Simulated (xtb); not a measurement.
H₃BN (SMILES B=[NH2+]), charge +1, singlet, geometry from GFN2-xTB; GFN2-xTB (xtb).

This input is right and runs as meant.

Here is a job for xtb.
```
$ xtb mol.xyz --gfn 2 --chrg 1 --uhf 0 --json

# file mol.xyz
5

B      0.72191147    -0.07271956     0.28604142
N     -0.47574358     0.04792259    -0.18850285
H      1.78645177    -0.17995280     0.70784191
H     -0.95409398     0.93158201    -0.39777808
H     -1.11171008    -0.72348951    -0.42075099
```

It converges to -5.20645 Eh.

Edit:
```diff
-$ xtb mol.xyz --gfn 2 --chrg 1 --uhf 0 --json
+$ xtb mol.xyz --gfn 2 --chrg 1 --uhf 0 --gnf2 --json
```

Q: What happens when this is run?

A: An option is misspelt. The program ignores the option; the run is otherwise unchanged.

Edit:
```diff
 # file mol.xyz
-5
+4
-H     -1.11171008    -0.72348951    -0.42075099
```

Q: Predict the outcome of the edited job.

A: The line of atom 5 (H) was lost. The run ends without an error, but with the wrong result: -4.56621 Eh against -5.20645 Eh for the correct input (401.8 kcal/mol). Signs: gap 5.63 eV in place of 5.18 eV; gradient norm 0.078 Eh/bohr in place of 0.000 Eh/bohr.

Edit:
```diff
-$ xtb mol.xyz --gfn 2 --chrg 1 --uhf 0 --json
+$ xtb mol.xyz --gfn 2 --json
+# file .CHRG
+2
+
```

Q: What happens when this is run?

A: A .CHRG file left from another job sets the charge, as no --chrg was typed. The run ends without an error, but with the wrong result: -4.29840 Eh against -5.20645 Eh for the correct input (569.8 kcal/mol). Signs: gap 5.00 eV in place of 5.18 eV; gradient norm 0.106 Eh/bohr in place of 0.000 Eh/bohr.

Edit:
```diff
-$ xtb mol.xyz --gfn 2 --chrg 1 --uhf 0 --json
+$ xtb mol.xyz --gfn 2 --chrg 1 --uhf 1 --json
```

Q: What happens when this is run?

A: --uhf was given the multiplicity, not the number of unpaired electrons. The program accepts it and gives the same energy as the correct input, -5.20645 Eh, so here the slip does no harm.
